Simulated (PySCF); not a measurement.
Stepwise substitution at one centre (In OCH3-N(CH3)2). Isolated molecules, 0 K electronic values unless said otherwise. One relaxed conformer stands for each flexible species; it need not be the lowest. Strings in code marks are SMILES.

The T1 excitation (TDA) from two functionals at the same geometries (PBE0-D4/def2-SVP), both in PySCF: PBE-D3(BJ)/def2-TZVP and B3LYP-D3(BJ)/def2-TZVP. B3LYP has the VWN-RPA correlation part, as in Gaussian. Excitations are Tamm–Dancoff values on a coarser integration grid. The basis has no diffuse functions, so Rydberg states are missing or too high.

```json
[
 {"species": "0 of 3 OCH3 replaced by N(CH3)2 (`C[O][In]([O]C)[O]C`)", "PBE-D3(BJ)/def2-TZVP (eV)": "3.03"},
 {"species": "1 of 3 OCH3 replaced by N(CH3)2", "PBE-D3(BJ)/def2-TZVP (eV)": "2.35"},
 {"species": "2 of 3 OCH3 replaced by N(CH3)2 (`C[O][In]([N](C)C)[N](C)C`)", "PBE-D3(BJ)/def2-TZVP (eV)": "2.41"},
 {"species": "3 of 3 OCH3 replaced by N(CH3)2", "PBE-D3(BJ)/def2-TZVP (eV)": "2.62"}
]
```

What does B3LYP-D3(BJ)/def2-TZVP give for each?


- 0 of 3 OCH3 replaced by N(CH3)2 (`C[O][In]([O]C)[O]C`): 3.59
- 1 of 3 OCH3 replaced by N(CH3)2: 2.80
- 2 of 3 OCH3 replaced by N(CH3)2 (`C[O][In]([N](C)C)[N](C)C`): 2.84
- 3 of 3 OCH3 replaced by N(CH3)2: 3.09
Over these rows, drawn at random from the members with no instability flagged (it was tested for open shells, ions and some series alone), PBE minus B3LYP-D3(BJ): mean -0.48 eV, from -0.56 eV to -0.44 eV.
